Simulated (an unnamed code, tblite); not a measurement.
Spin states of trans-MnH(PMe3)(CO)4 (C7H10MnO4P), formally d⁶, each relaxed with PBE-D4/def2-SVP in the unnamed code. Electronic energies in the gas phase.

The xTB rows come from tblite. The name describes the singlet; other states may take another shape.

Singlet geometry (Cs within 0.1 Å):

```csv
atom,x (Å),y (Å),z (Å)
Mn1,-0.844,0.540,-1.256
H2,-1.710,1.091,-2.435
P3,0.369,-0.233,0.496
C4,0.896,1.062,1.700
C5,-0.518,-1.441,1.573
C6,1.954,-1.111,0.150
H7,1.457,0.627,2.551
H8,-0.001,1.588,2.081
H9,1.533,1.802,1.177
H10,-1.448,-0.973,1.952
H11,-0.799,-2.325,0.968
H12,0.107,-1.763,2.431
H13,1.756,-1.997,-0.484
H14,2.635,-0.438,-0.406
H15,2.443,-1.434,1.091
C16,0.405,-0.121,-2.403
O17,1.216,-0.553,-3.116
C18,-2.026,1.158,-0.020
O19,-2.760,1.538,0.800
C20,-1.944,-0.844,-1.647
O21,-2.686,-1.682,-1.966
C22,-0.195,2.213,-1.504
O23,0.162,3.296,-1.734
```

Triplet geometry (Cs within 0.1 Å):

Cartesian coordinates in Å:
```
Mn -0.872 1.234 -0.593
H -1.722 2.441 -1.127
P 0.415 -0.589 0.268
C 1.810 -0.081 1.357
C -0.541 -1.763 1.314
C 1.229 -1.695 -0.962
H 2.392 -0.954 1.714
H 1.405 0.475 2.224
H 2.477 0.603 0.795
H -0.958 -1.214 2.182
H -1.390 -2.164 0.725
H 0.090 -2.601 1.674
H 0.453 -2.132 -1.621
H 1.909 -1.090 -1.595
H 1.805 -2.511 -0.479
C -0.629 0.918 -2.377
O -0.499 0.752 -3.521
C -1.367 1.908 1.033
O -1.702 2.365 2.049
C -2.533 0.114 -0.646
O -3.662 0.065 -0.924
C 0.734 2.433 -0.613
O 1.157 3.485 -0.877
```

Quintet geometry:

```xyz
23

Mn   -0.488    0.581   -1.584
H    -0.589    1.332   -3.002
P     0.280   -0.257    0.780
C    -1.014    0.027    2.060
C     0.521   -2.083    0.819
C     1.816    0.400    1.562
H    -0.745   -0.422    3.038
H    -1.966   -0.413    1.700
H    -1.169    1.117    2.183
H    -0.398   -2.567    0.431
H     1.358   -2.353    0.145
H     0.733   -2.458    1.841
H     2.678    0.191    0.898
H     1.727    1.500    1.666
H     2.006   -0.047    2.559
C     1.062    1.804   -1.702
O     1.820    2.591   -2.090
C    -2.105   -0.685   -1.476
O    -3.044   -1.024   -2.081
C     0.551   -0.880   -2.531
O     0.924   -1.388   -3.507
C    -1.633    2.057   -0.782
O    -2.327    2.978   -0.925
```

Run but left out: HF/STO-3G (singlet: restricted singlet, unstable in another Hartree–Fock run and untested here); HF/def2-SVP, MP2/def2-SVP (singlet: restricted singlet, unstable towards broken spin symmetry).

Only these spin states were relaxed.

| level | triplet − singlet (kJ/mol) | quintet − singlet (kJ/mol) | lowest of these | remarks |
| --- | --- | --- | --- | --- |
| PBE-D4/def2-SVP | 253.0 | 448.8 | singlet | restricted SCF unstable in HF (singlet) |
| PBE0-D4/def2-SVP | 223.4 | 355.1 | singlet | restricted SCF unstable in HF (singlet), spin-contaminated (⟨S²⟩ 6.23) (quintet) |

**Question.** Estimate the rows for GFN1-xTB, GFN2-xTB.

**Answer.** 
| level | triplet − singlet (kJ/mol) | quintet − singlet (kJ/mol) | lowest of these |
| --- | --- | --- | --- |
| GFN1-xTB | 206.9 | 445.4 | singlet |
| GFN2-xTB | 249.1 | 515.9 | singlet |

The xTB methods have no spin-polarisation term.

**Question.** How do the metal–ligand distances follow the spin state?

**Answer.** 
```csv
state,donor atoms,mean metal–ligand distance (Å),range (Å),Mulliken spin on the metal (PBE0)
singlet,6,1.849,1.56–2.27,0
triplet,6,1.938,1.57–2.39,2.03
quintet,6,2.054,1.61–2.62,3.78
```

⟨S²⟩ at PBE0-D4/def2-TZVP: singlet 0.00 (pure 0.00).

Wall time of the runs with 23 atoms in the input: PBE-D4/def2-SVP single point in the unnamed code (3 runs), 4.7 to 7 s each on 6 threads; PBE0-D4/def2-SVP single point in the unnamed code (3 runs), 9 to 16 s each on 6 threads; PBE-D4/def2-SVP relaxation in the unnamed code (3 runs), 34 s to 2.1 min each on 6 threads. They ran on Intel Xeon at 2.7 GHz. The hosts were shared with other jobs. The unnamed code was a development build.
